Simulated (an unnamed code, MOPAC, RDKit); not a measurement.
System: (dimethylsilylamino)silylmethane, C$_{3}$H$_{13}$NSi$_{2}$, charge 0, multiplicity 1. SMILES: C[SiH2]N[SiH](C)C

Atoms: C1, Si2, N3, Si4, C5, C6, H7, H8, H9, H10, H11, H12, H13, H14, H15, H16, H17, H18, H19. Bonds: C1-Si2, C1-H7, C1-H8, C1-H9, Si2-N3, Si2-H10, Si2-H11, N3-Si4, N3-H12, Si4-C5, Si4-C6, Si4-H13, C5-H14, C5-H15, C5-H16, C6-H17, C6-H18, C6-H19.

Bond lengths (Å) and angles (degrees) optimised at MMFF94 with RDKit; AM1 with MOPAC; PM3 with MOPAC; MNDO with MOPAC; HF/6-31G* with the unnamed code; PBE/6-31G* with the unnamed code, each started from the B3LYP-D3(BJ)/def2-TZVP structure (unnamed code) of the last column. A row stands for all coordinates that are equal there; 11 of 35 kinds are shown. 6-31G* holds six Cartesian d functions. No wavenumbers were computed at MMFF94, MNDO, HF/6-31G*, PBE/6-31G*, so these may be saddle points.

```json
[
 {"coordinate": "C1-Si2", "MMFF94": "1.841 to 1.864", "AM1": "1.815 to 1.822", "PM3": "1.878 to 1.885", "MNDO": "1.806 to 1.812", "HF/6-31G*": "1.886", "PBE/6-31G*": "1.890 to 1.893", "B3LYP-D3(BJ)/def2-TZVP": "1.872"},
 {"coordinate": "C1-H7", "MMFF94": "1.094", "AM1": "1.115", "PM3": "1.095", "MNDO": "1.107", "HF/6-31G*": "1.087", "PBE/6-31G*": "1.104", "B3LYP-D3(BJ)/def2-TZVP": "1.092"},
 {"coordinate": "C1-H9", "MMFF94": "1.094", "AM1": "1.115", "PM3": "1.094", "MNDO": "1.107", "HF/6-31G*": "1.087", "PBE/6-31G*": "1.104", "B3LYP-D3(BJ)/def2-TZVP": "1.093"},
 {"coordinate": "Si2-N3", "MMFF94": "1.695", "AM1": "1.717", "PM3": "1.770", "MNDO": "1.714", "HF/6-31G*": "1.733", "PBE/6-31G*": "1.751", "B3LYP-D3(BJ)/def2-TZVP": "1.731"},
 {"coordinate": "Si2-H10", "MMFF94": "1.479", "AM1": "1.469", "PM3": "1.504", "MNDO": "1.387", "HF/6-31G*": "1.481", "PBE/6-31G*": "1.508", "B3LYP-D3(BJ)/def2-TZVP": "1.485"},
 {"coordinate": "Si2-H11", "MMFF94": "1.480", "AM1": "1.468", "PM3": "1.505", "MNDO": "1.387", "HF/6-31G*": "1.478", "PBE/6-31G*": "1.503", "B3LYP-D3(BJ)/def2-TZVP": "1.486"},
 {"coordinate": "N3-Si4", "MMFF94": "1.700", "AM1": "1.721", "PM3": "1.772", "MNDO": "1.720", "HF/6-31G*": "1.742", "PBE/6-31G*": "1.762", "B3LYP-D3(BJ)/def2-TZVP": "1.735"},
 {"coordinate": "N3-H12", "MMFF94": "1.016", "AM1": "0.989", "PM3": "0.995", "MNDO": "0.989", "HF/6-31G*": "1.002", "PBE/6-31G*": "1.023", "B3LYP-D3(BJ)/def2-TZVP": "1.011"},
 {"coordinate": "C1-Si2-N3", "MMFF94": "113.3", "AM1": "112.8", "PM3": "113.3", "MNDO": "110.9", "HF/6-31G*": "112.6", "PBE/6-31G*": "113.7", "B3LYP-D3(BJ)/def2-TZVP": "113.3"},
 {"coordinate": "Si2-N3-Si4", "MMFF94": "114.2", "AM1": "133.8", "PM3": "114.5", "MNDO": "128.5", "HF/6-31G*": "130.0", "PBE/6-31G*": "128.7", "B3LYP-D3(BJ)/def2-TZVP": "129.5"},
 {"coordinate": "N3-Si4-C5", "MMFF94": "108.4", "AM1": "109.8", "PM3": "109.7", "MNDO": "110.0", "HF/6-31G*": "107.8", "PBE/6-31G*": "107.6", "B3LYP-D3(BJ)/def2-TZVP": "109.4"}
]
```

A range marks coordinates that this level makes unequal.

Mean signed difference of all 18 bond lengths from B3LYP-D3(BJ)/def2-TZVP: MMFF94 -0.007 Å, AM1 -0.003 Å, PM3 0.009 Å, MNDO -0.023 Å, HF/6-31G* -0.001 Å, PBE/6-31G* 0.016 Å.
